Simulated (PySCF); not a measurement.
C₃H₁₀AlNO (SMILES C[O][AlH][N](C)C), singlet, geometry from GFN2-xTB (such geometries of metal compounds can be far from the true shape); BHANDHLYP/6-31G (PySCF).

Starting point, a job that works:

The PySCF input:
```python
from pyscf import gto, scf, dft

mol = gto.M(
    atom='''
Al   -0.562472    0.029085   -0.618412
H    -1.742420    0.527235   -1.427291
O     0.218381   -1.296259   -1.201206
C     0.880127   -2.422007   -1.700426
H     0.856406   -3.229186   -0.964175
H     0.392869   -2.764400   -2.616350
H     1.921416   -2.177250   -1.923992
N    -0.144493    0.934956    0.882820
C     0.916430    0.683666    1.837537
C    -0.952071    2.085537    1.229246
H     1.600817    1.538922    1.905207
H     0.511961    0.494218    2.840005
H     1.482229   -0.191948    1.517958
H    -1.438223    1.955931    2.203857
H    -0.349882    3.001447    1.268317
H    -1.725545    2.209138    0.467585
''',
    basis='6-31g',
    charge=0,
    spin=0,
    verbose=4,
)

mf = dft.RKS(mol)
mf.xc = 'bhandhlyp'
mf.kernel()
```

It converges to -492.52514 Eh.

Edit:
```diff
 mf = dft.RKS(mol)
-mf.xc = 'bhandhlyp'
+mf.xc = '50*HF + 0.5*B88, LYP'
 mf.kernel()
```

Task: What does the program do after this edit?

Result: Exact exchange was typed in per cent. The run doesn't converge: `SCF not converged.`.

Edit:
```diff
 mf = dft.RKS(mol)
-mf.xc = 'bhandhlyp'
+mf.xc = '0.5*HF + 0.5*B88 + LYP'
 mf.kernel()
```

Task: What happens when this is run?

Result: The text has no comma between exchange and correlation. The program stops before any SCF cycle: `KeyError: "LibXCFunctional: name 'LYP' not found."`.
